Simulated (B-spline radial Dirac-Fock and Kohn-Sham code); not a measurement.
**Scattering functions of Pu⁴⁺**

System: Pu⁴⁺, configuration 1s2 2s2 2p6 3s2 3p6 3d10 4s2 4p6 4d10 4f14 5s2 5p6 5d10 5f2 6s2 6p6 7s2 (not the ground configuration).

Method: Dirac-Fock orbitals of the configuration average with a finite nucleus. Computed with a radial atomic solver. f₀ is the Fourier transform of the spherical electron density, S the Waller-Hartree incoherent function, and s = sin θ/λ.

| s (Å⁻¹) | f₀ | S |
| --- | --- | --- |
| 0 | 90.000 | 0.000 |
| 0.05 | 88.942 | 1.228 |
| 0.1 | 86.111 | 4.002 |
| 0.15 | 82.265 | 7.016 |
| 0.2 | 78.085 | 9.877 |
| 0.25 | 73.946 | 12.595 |
| 0.3 | 69.988 | 15.190 |
| 0.35 | 66.259 | 17.683 |
| 0.4 | 62.786 | 20.050 |
| 0.45 | 59.580 | 22.245 |
| 0.5 | 56.634 | 24.262 |
| 0.6 | 51.424 | 27.948 |
| 0.7 | 46.930 | 31.408 |
| 0.8 | 42.992 | 34.668 |
| 0.9 | 39.524 | 37.696 |
| 1 | 36.463 | 40.489 |
| 1.1 | 33.746 | 43.036 |
| 1.2 | 31.310 | 45.325 |
| 1.4 | 27.082 | 49.207 |
| 1.6 | 23.543 | 52.455 |
| 1.8 | 20.634 | 55.350 |
| 2 | 18.332 | 58.016 |
| 2.5 | 14.689 | 63.895 |
| 3 | 12.595 | 68.617 |
| 3.5 | 10.849 | 72.159 |
| 4 | 9.201 | 74.801 |
| 5 | 6.657 | 78.537 |
| 6 | 5.299 | 81.130 |

f₀ starts at the number of electrons, 90, and has fallen to half at s ≈ 0.75 Å⁻¹. The sum of ⟨r²⟩ over the electrons is 59.16 bohr².
